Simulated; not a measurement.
Question: Valence configurations of Np I (all share [Rn]). Calculated with a radial shooting solver on a logarithmic mesh with Libxc functionals: scalar-relativistic Kohn-Sham, SCAN, spin-unpolarised, spherical densities, finite nucleus; meta-GGA in the generalised Kohn-Sham scheme; Fermi nuclear charge, rms radius 5.7436 fm. Order these by energy: 5f3.5 6d1.5 7s2; 5f4 6d1 7p2; 5f4 6d1.5 7s1.5; 5f3.5 6d0.5 7s2 7p1; 5f4.5 6d0.5 7s2; 5f4 6d1 7s2; 5f4 6d1.5 7s0.5 7p1; 5f4 6d2.5 7s0.5; 5f4 6d2 7s1; 5f5 6d1 7s1.

Answer: From the lowest, in eV above it: 5f4.5 6d0.5 7s2 0.000; 5f4 6d1 7s2 0.669; 5f4 6d1.5 7s1.5 1.846; 5f3.5 6d1.5 7s2 1.894; 5f5 6d1 7s1 2.398; 5f4 6d2 7s1 3.001; 5f3.5 6d0.5 7s2 7p1 4.022; 5f4 6d2.5 7s0.5 4.131; 5f4 6d1.5 7s0.5 7p1 5.208; 5f4 6d1 7p2 7.774. NIST lists [Rn] 5f4 6d1 7s2 as the ground configuration; this level of theory puts 5f4.5 6d0.5 7s2 lower, by 0.669 eV. The energies are those of spherical spin-averaged densities, not of single terms.

Time and hardware: 10 timed runs behind this took 0.17 to 0.29 s of wall time each (median 0.18 s), on one thread (processor not recorded).
